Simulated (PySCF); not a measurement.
Compound: C5H7O2S (doublet state).
Numbering: `[CH3:1][C:2]1=[CH:3][S:4](=[O:5])(=[O:6])[CH2:7][CH:8]1` (hydrogens: H9, H10, H11 on C1; H12 on C3; H13, H14 on C7; H15 on C8)

Cartesian coordinates in Å at the GFN2-xTB level; atoms count from 1:
```xyz
15
C5H7O2S angstrom
C      2.2256    0.0445    0.2872
C      0.7350    0.0269    0.1368
C     -0.1145    0.5662    1.0704
S     -1.7940    0.3693    0.5365
O     -2.5107   -0.5287    1.4012
O     -2.4028    1.6435    0.2648
C     -1.3507   -0.4739   -1.0330
C      0.1204   -0.5295   -0.9733
H      2.6058    1.0402    0.0647
H      2.5075   -0.2023    1.3074
H      2.6897   -0.6626   -0.3944
H      0.1438    1.0401    1.9935
H     -1.8196   -1.4567   -1.0505
H     -1.7243    0.1213   -1.8653
H      0.6844   -0.9903   -1.7677
```

The calculation used UKS B3LYP, pcH-1 on C H O S, non-relativistic, mean-field spin-orbit, GIAO in PySCF. Geometry: GFN2-xTB; no solvent, vibrations or thermal averaging. A GFN2-xTB geometry isn't a minimum of the functional, and hyperfine couplings can be far from their values at a DFT geometry. Stability of the SCF solution: not tested. ⟨S²⟩ is 0.774 where a pure state has 0.75.

Principal values of hyperfine tensors in MHz (contact, dipolar and spin–orbit terms together), for some of the nuclei:

```
atom  isotope      A1      A2      A3
 H14       1H   57.84   59.36   67.25
 H13       1H   55.05   56.55   64.47
  C3      13C    8.38    9.82  154.79
  C8      13C    3.00    4.75  160.55
  C2      13C  -72.01  -33.56  -29.89
 H15       1H  -68.12  -43.37  -16.76
 H12       1H  -64.83  -41.89  -16.37
  H9       1H  -21.24  -19.71  -16.33
```

**Question.** Give the isotropic coupling of each nucleus in MHz and in mT (g = 2.0022), and the anisotropic part.

**Answer.** a_iso is a third of the trace, T = A − a_iso, and a(mT) = a(MHz)/(g × 13.996). The tensors hold a spin–orbit part: the run splits a_iso into a_FC + a_SO, and T includes its anisotropic share.

| atom | a_iso (MHz) | a_FC | a_SO | a_iso (mT) | T1 | T2 | T3 |
| --- | --- | --- | --- | --- | --- | --- | --- |
| H14 | 61.48 | 61.48 | 0.00 | 2.194 | -3.64 | -2.13 | 5.77 |
| H13 | 58.69 | 58.69 | 0.00 | 2.094 | -3.64 | -2.14 | 5.78 |
| C3 | 57.67 | 57.77 | -0.10 | 2.058 | -49.28 | -47.85 | 97.13 |
| C8 | 56.10 | 56.17 | -0.08 | 2.002 | -53.10 | -51.35 | 104.45 |
| C2 | -45.15 | -45.17 | 0.02 | -1.611 | -26.86 | 11.59 | 15.26 |
| H15 | -42.75 | -42.76 | 0.01 | -1.526 | -25.37 | -0.62 | 25.99 |
| H12 | -41.03 | -41.03 | 0.00 | -1.464 | -23.80 | -0.86 | 24.66 |
| H9 | -19.10 | -19.10 | 0.00 | -0.681 | -2.15 | -0.62 | 2.76 |

**Question.** What spin density at the nucleus of H13 lies behind its contact coupling (g_N = 5.58569)?

**Answer.** a_FC = (2μ0/3) gₑ μB g_N μN ρ(0)/(2S·h) = 800.24 MHz × g_N × ρ(0)/(2S), with ρ in bohr⁻³. With a_FC = 58.69 MHz and 2S = 1, ρ(0) = 0.01313 bohr⁻³. In magnitude that is 4.1 % of the 1/π = 0.318 of a free hydrogen atom.

**Question.** C7 (13C, g_N = 1.40482) isn't in the table. Its spin density at the nucleus is -0.02104 bohr⁻³. What is its contact coupling?

**Answer.** By the same relation, a_FC = -23.7 MHz. Its full tensor has the principal values -25.37, -23.02, -22.57 MHz.

**Question.** Which nucleus of the table has the largest anisotropic coupling, and what is its form?

**Answer.** C8: -53.1, -51.3, 104.4 MHz, axial, in the ratio −1:−1:+2, the form that spin in one p orbital centred on that nucleus gives.

**Question.** What first-order splitting does H13 cause when the field lies along A1, A2 or A3 of its tensor (g taken as isotropic, no quadrupole term)?

**Answer.** 2 lines (I = 1/2), spaced by |A_i|/(g × 13.996): 1.96, 2.02, 2.30 mT along the axes of A1, A2 and A3.

Timing: the PySCF run behind this (15 atoms in its input) took 1.7 min of wall time on one thread of Arm Neoverse V1, with a peak memory of 0.97 GiB. The host was shared with other jobs.
